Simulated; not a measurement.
`O[SiH]([SiH3])[AlH][Cl]` + `C#C[SiH2][GeH3]` → `C#C[SiH2][AlH][Cl]` + `O[SiH]([SiH3])[GeH3]`  (redistribution)

Computed with an electronic-structure code on PBE0-D4/def2-TZVP structures; ΔE is electronic, products minus reactants. CBS: MP2 limit from def2 TZ/QZ plus the TZ coupled-cluster correction, frozen cores. DFT in def2-TZVPP. B3LYP here is the variant with VWN-RPA as its local correlation; programs differ in this. For Ge outer-core shells are correlated without core-valence functions, which leaves a few kJ/mol of doubt a bond. Scalar relativity is left out up to krypton. Each species was taken in one conformer, which may not be the lowest.

| level | ΔE (kJ/mol) | difference from CCSD(T)/CBS |
| --- | --- | --- |
| PBE-D4 | 0.5 | 2.1 |
| r2SCAN-D4 | -0.3 | 1.3 |
| PBE0-D4 | -0.3 | 1.3 |
| B3LYP-D4 | -0.9 | 0.7 |
| ωB97X-V | -1.2 | 0.4 |
| ωB97M-V | -0.5 | 1.1 |
| B2PLYP | -1.7 | -0.1 |
| PBE | -0.1 | 1.5 |
| r2SCAN | -0.4 | 1.2 |
| PBE0 | -0.9 | 0.7 |
| B3LYP | -1.9 | -0.3 |
| HF/def2-TZVPP | -4.2 | -2.6 |
| MP2/def2-TZVPP | -1.4 | 0.2 |
| SCS-MP2/def2-TZVPP | -1.9 | -0.3 |
| CCSD/def2-TZVPP | -2.5 | -0.9 |
| CCSD(T)/def2-TZVPP | -1.9 | -0.3 |
| HF/def2-QZVPP | -4.1 | -2.5 |
| MP2/def2-QZVPP | -1.2 | 0.4 |
| SCS-MP2/def2-QZVPP | -1.7 | -0.1 |
| HF/CBS(def2) | -4.1 | -2.5 |
| MP2/CBS(def2) | -1.1 | 0.5 |
| CCSD/CBS(def2) | -2.2 | -0.6 |
| CCSD(T)/CBS | -1.6 | 0 |

Largest T1 diagnostic among the species: 0.013.

CCSD(T)/CBS has its own doubt, a few kJ/mol and more with outer-core shells, so smaller differences from it don't rank the levels.

Wall-clock times of runs on species here (9 to 12 atoms): PBE-D4/def2-TZVPP single point (4 runs), 1.8 to 5.5 s each; B3LYP-D4/def2-TZVPP single point (4 runs), 3.2 to 12 s each; MP2/def2-QZVPP single point (4 runs), 12 to 45 s each; CCSD(T)/def2-TZVPP single point (4 runs), 30 s to 5.5 min each. They ran on 4 threads of Arm Neoverse N1 or Arm Neoverse V1 (where recorded). Some hosts were shared with other jobs. The program was a development build.
